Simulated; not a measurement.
All-electron atom: the thallium ion Tl3+ in [Kr] 4d10 4f14 5s2 5p5.5 5d10 6d0.5 (fractional occupations, a model configuration).

All-electron calculation, scalar-relativistic Kohn-Sham, LDA (Slater exchange, Perdew-Wang correlation), spin-polarised, spherical densities, point nucleus; open shells are filled with parallel spins first (spin-orbit coupling, left out, can overturn this in heavy ions). Program: a radial shooting solver on a logarithmic mesh with Libxc functionals.

Energy parts (hartree):
part                       energy
total                 -20231.1579
kinetic                22789.2200
electron-nucleus      -50371.8191
Hartree                 7717.6648
exchange-correlation    -366.2235

Orbitals (lengths in bohr, moments of r in powers of bohr):
orbital	occ.	eigenvalue (hartree)	<r^4>
1s up	1	-3146.009	3.759e-07
1s down	1	-3146.006	3.759e-07
2s up	1	-561.2609	0.00005454
2s down	1	-561.2588	0.00005454
2p up	3	-483.0312	0.00004492
2p down	3	-483.0285	0.00004492
3s up	1	-134.9496	0.001964
3s down	1	-134.9474	0.001964
3p up	3	-112.4411	0.002179
3p down	3	-112.4388	0.002179
3d up	5	-89.10267	0.001673
3d down	5	-89.10035	0.001672
4s up	1	-31.10677	0.04328
4s down	1	-31.10307	0.04327
4p up	3	-23.72759	0.05811
4p down	3	-23.72359	0.05809
4d up	5	-15.08254	0.07880
4d down	5	-15.07790	0.07872
4f up	7	-5.50836	0.1363
4f down	7	-5.50258	0.1359
5s up	1	-6.11218	1.053
5s down	1	-6.09501	1.055
5p up	3	-4.07733	1.891
5p down	2.5	-4.06065	1.897
5d up	5	-1.79848	6.590
5d down	5	-1.78546	6.609
6s up	0	-1.40085	37.15
6s down	0	-1.39083	36.36
6p up	0	-0.99391	85.52
6p down	0	-0.97861	83.24
6d up	0.5	-0.57749	368.0
6d down	0	-0.55552	383.4

The highest occupied level is 6d up at -15.714 eV. The configuration is held as typed, so some empty levels lie below it. Summed over all electrons, <r^2> = 43.99 bohr^2, which gives a Langevin (diamagnetic) susceptibility term of -34.8 x 10^-6 cm^3/mol. The density falls to 0.001 e/bohr^3 at r = 3.83 bohr. Spin moment in Bohr magnetons: 1.

The calculation behind this took 0.36 s of wall time on one thread (processor not recorded).
